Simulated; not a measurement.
Consider the homolysis of the S–Si bond: `S[SiH2][CH2][GeH3]` → `[SH]`• + `[SiH2][CH2][GeH3]`•.

Isolated molecules relaxed with PBE0-D4/def2-TZVP; ΔE leaves out vibrations. CBS: MP2 limit from def2 TZ/QZ plus the TZ coupled-cluster correction, frozen cores. This one scheme is used for every species. DFT in def2-TZVPP. HSE06 is defined as in plane-wave codes. No spin–orbit coupling; open shells (•) take unrestricted orbitals. For Ge outer-core shells are correlated without core-valence functions, which leaves a few kJ/mol of doubt a bond. Scalar relativity is left out up to krypton. One conformer a species, not always the lowest.

```tsv
level	ΔE (kcal/mol)	difference from CCSD(T)/CBS
r2SCANh-D4	88.6	-5.0
B2PLYP	88.3	-5.3
r2SCAN	88.3	-5.3
HSE06	89.0	-4.6
CAM-B3LYP	86.9	-6.7
RPA@PBE/def2-TZVPP	84.3	-9.3
HF/def2-TZVPP	65.3	-28.3
SCS-MP2/def2-TZVPP	92.1	-1.5
MP2/def2-QZVPP	96.3	2.7
SCS-MP2/def2-QZVPP	94.4	0.8
CCSD(T)/CBS	93.6	0
```

Largest T1 diagnostic among the species: 0.013.

Leaving LDA and LC-ωPBE aside and taking each functional with its dispersion term where it has one, the values, not all of them listed here, spread over 7.8 kcal/mol, from BLYP-D4 to ωB97M-V. LDA lies +14.5 kcal/mol from PBE without D4, its usual overbinding. From BLYP to BHLYP (50 % exact exchange), in def2-TZVPP and without D4, ΔE moves by +2.3 kcal/mol. The D4 term adds +3.4 kcal/mol with B3LYP and +1.8 kcal/mol with PBE0; it sums over pairs of atoms, weighted by their polarisabilities, and B3LYP, whose exchange is more repulsive, gets the larger term.

CCSD(T)/CBS has its own doubt, a few kJ/mol and more with outer-core shells, so smaller differences from it don't rank the levels.

B3LYP here is the variant with VWN-RPA as its local correlation; programs differ in this.

Wall times of runs on species here (2 to 12 atoms): BLYP-D4/def2-TZVPP single point (3 runs), 0.81 to 3.8 s each; r2SCANh-D4/def2-TZVPP single point (3 runs), 1.2 to 9 s each; wB97M-V/def2-TZVPP single point (3 runs), 2.2 to 20 s each; PBE0-D4/def2-TZVP vibrational analysis (3 runs), 3.9 s to 3 min each. They ran on 2 to 4 threads of AMD EPYC 7R13 or Intel Xeon Platinum 8581C. The hosts were shared, and the program was a development build.
